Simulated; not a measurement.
Ideal-gas functions of CH4FOSTa (`[CH3][Ta]([OH])([F])=[S]`) at 800 K and 1 bar, from a frequency run at PBE0-D4/def2-TZVP.

Molar mass 264.06 g/mol, point group C1 (symmetry number 1), electronic degeneracy 1, moments of inertia 183.49, 257.445, 262.697 u Å². Harmonic wavenumbers (cm⁻¹, unscaled): 133, 153, 159, 171, 180, 189, 404, 516, 543, 544, 567, 631, 682, 740, 1203, 1409, 1415, 3024, 3112, 3130, 3921.

Use S(trans) = R[1.5 ln M + 2.5 ln T − 1.1517]; rotational temperatures θ = 24.2544 K / I; S(rot) = R[ln(√π/σ · √(T³/θAθBθC)) + 1.5]; for each mode x = 1.438777 ν̃/T, S = R[x/(eˣ − 1) − ln(1 − e⁻ˣ)] and H = RT x/(eˣ − 1); 1 cm⁻¹ = 0.0119627 kJ/mol; R = 8.31446 J/(mol·K).

Q: By hand: the entropy, in J/(mol·K).

A: Translation 198.9. Rotation: θ = 0.1322, 0.0942, 0.0923 K, giving 128.7. Vibration, mode by mode: 20.23, 19.07, 18.75, 18.15, 17.73, 17.33, 11.15, 9.23, 8.83, 8.82, 8.50, 7.70, 7.12, 6.53, 3.35, 2.50, 2.48, 0.23, 0.20, 0.20, 0.06, in all 188.2. Electronic 0.0. Sum 515.8 J/(mol·K).

Q: By hand: H − E and G − E in kJ/mol, counted from the electronic energy.

A: Zero-point energy ½ × 22826 × 0.0119627 = 136.5; thermal vibration 69.9; translation, rotation and pV give 4 RT = 26.6. H − E = 233.0 kJ/mol, and G − E = 233.0 − 800 × 515.8/1000 = -179.6 kJ/mol.

Vibration gives 36 % of the entropy, 20.2 J/(mol·K) of it from the mode under 150 cm⁻¹: soft modes count most, and the harmonic formula is weakest for them. The sum counts one conformer and one mirror image; others add a mixing term.

Wall times of runs on this molecule (9 atoms): PBE0-D4/def2-TZVP relaxation, 43 s; PBE0-D4/def2-TZVP vibrational analysis, 16 min. They ran on 2 threads (processor not recorded). The program was a development build.
